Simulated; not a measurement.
`[NH2][In]([NH2])[Br]` + `C=C(O)S` → `[NH2][In]([SH])[Br]` + `C=C(N)O`  (formal exchange of groups at the In–N bond)

Program: an electronic-structure code. Geometries: PBE0-D4/def2-TZVP. ΔE: electronic, gas phase. CBS: MP2 limit from def2 TZ/QZ plus the TZ coupled-cluster correction, frozen cores. Functionals use def2-TZVPP. def2 core potentials past Kr. For Br, In outer-core shells are correlated without core-valence functions, which leaves a few kJ/mol of doubt a bond. Scalar relativity is left out up to krypton. Each species was taken in one conformer, which may not be the lowest.

```
             level  ΔE (eV)
              PBE0    -1.10
SCS-MP2/def2-QZVPP    -0.93
```

Question: What does CCSD(T)/CBS give? (An estimate is asked.)

Answer: The calculation gave: -0.94 eV. The listed levels differ from it by -0.16, 0.01 eV.

Largest T1 diagnostic among the species: 0.012.

In def2-TZVPP, CCSD(T) changes the Hartree–Fock value by +0.29 eV (the triples alone add +0.04 eV) and MP2 changes it by +0.29 eV. Leaving LDA and LC-ωPBE aside and taking each functional with its dispersion term where it has one, the values, not all of them listed here, spread over 0.20 eV, from BHLYP-D4 to BLYP-D4. LDA lies −0.08 eV from PBE without D4. From r2SCAN to r2SCAN0 (25 % exact exchange), in def2-TZVPP and without D4, ΔE moves by −0.07 eV.

CCSD(T)/CBS has its own doubt, a few kJ/mol and more with outer-core shells, so smaller differences from it don't rank the levels.

Wall-clock times of runs on species here (7 to 9 atoms): BLYP-D4/def2-TZVPP single point (4 runs), 1.1 to 3.3 s each; BHLYP-D4/def2-TZVPP single point (4 runs), 1.6 to 4.2 s each; PBE0-D4/def2-TZVP relaxation (4 runs), 18 to 37 s each; PBE0-D4/def2-TZVP vibrational analysis (4 runs), 78 s to 2.6 min each. They ran on 2 to 4 threads of various Arm Neoverse processors (where recorded). Some hosts were shared with other jobs. The program was a development build.
